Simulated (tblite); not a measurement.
C6H11PSe.
SMILES: `[P@]12(CC[C@@H](CC1)C2)=[Se]`

Method: GFN2-xTB as coded in tblite; computed harmonic values from a numerical Hessian at the method's own geometry, unscaled. The method is semi-empirical: single wavenumbers can be off by several per cent or more.

Harmonic wavenumbers (cm⁻¹): 93.5, 125.5, 141.8, 238.2, 274.3, 344.6, 364.7, 467.4, 606.1, 643.8, 699.3, 729.8, 759.3, 785.8, 820.2, 842.7, 866.7, 876.1, 947.0, 958.9, 997.3, 1013.6, 1055.5, 1063.0, 1109.5, 1138.2, 1157.6, 1174.9, 1193.9, 1203.9, 1204.9, 1276.6, 1280.9, 1314.6, 1323.3, 1428.7, 1436.3, 1443.4, 1485.6, 1500.5, 2954.7, 2958.7, 2961.3, 2972.3, 2972.6, 2981.1, 2986.0, 2987.7, 2990.8, 2998.8, 3001.3.

A = 2802, B = 727.4, C = 681.9 MHz; mass 193.976 u (most abundant isotopes); point group Cs, symmetry number 1.

Problem. Zero-point energy?

Solution. Half the sum of the wavenumbers: 34577 cm⁻¹ = 413.63 kJ/mol.

Problem. Give the ideal-gas entropy at 298.15 K and 1 bar in the rigid-rotor, harmonic-oscillator model (classical rotation).

Solution. Translation 174.55, rotation 124.79, vibration 81.22: S = 380.6 J/(mol K).

Problem. And Cp and H(298.15 K) − H(0)?

Solution. Cp = 141.42 J/(mol K), of which vibrations give 108.16 (their classical limit is 51 R = 424.0); H(298.15 K) − H(0) = 24.04 kJ/mol without the zero-point energy, 14.12 from vibrations.

Problem. How do the functions run with temperature in this model?

Solution. 
| T (K) | S (J/(mol K)) | Cp (J/(mol K)) | H − H(0) (kJ/mol) | G − H(0) (kJ/mol) | ln q(vib) |
| --- | --- | --- | --- | --- | --- |
| 150 | 308.7 | 78.6 | 8.01 | -38.29 | 1.45 |
| 250 | 357.7 | 118.8 | 17.78 | -71.65 | 3.17 |
| 400 | 428.8 | 188.2 | 40.86 | -130.64 | 6.10 |
| 600 | 519.5 | 259.1 | 86.09 | -225.60 | 10.42 |
| 900 | 638.2 | 324.8 | 174.56 | -399.78 | 17.00 |

q(vib) and H(0) count from the zero-point level.

Problem. Which modes carry the vibrational entropy at 298.15 K?

Solution. 93.5 cm⁻¹: 15.00; 125.5 cm⁻¹: 12.61; 141.8 cm⁻¹: 11.63; 238.2 cm⁻¹: 7.60; 274.3 cm⁻¹: 6.56; 344.6 cm⁻¹: 4.98 J/(mol K); the other 45 give 22.83 together.

Problem. What must be added to the electronic energy to get the Gibbs energy at 298.15 K and 1 bar?

Solution. ZPE + [H(298.15 K) − H(0)] − T·S = 413.63 + 24.04 − 113.47 = 324.20 kJ/mol.

Hindered rotation and anharmonicity are outside this model.

The GFN2-xTB harmonic vibrations run behind this (19 atoms in its input) took 0.78 s on one thread of Arm Neoverse V1. The host was shared with other jobs.
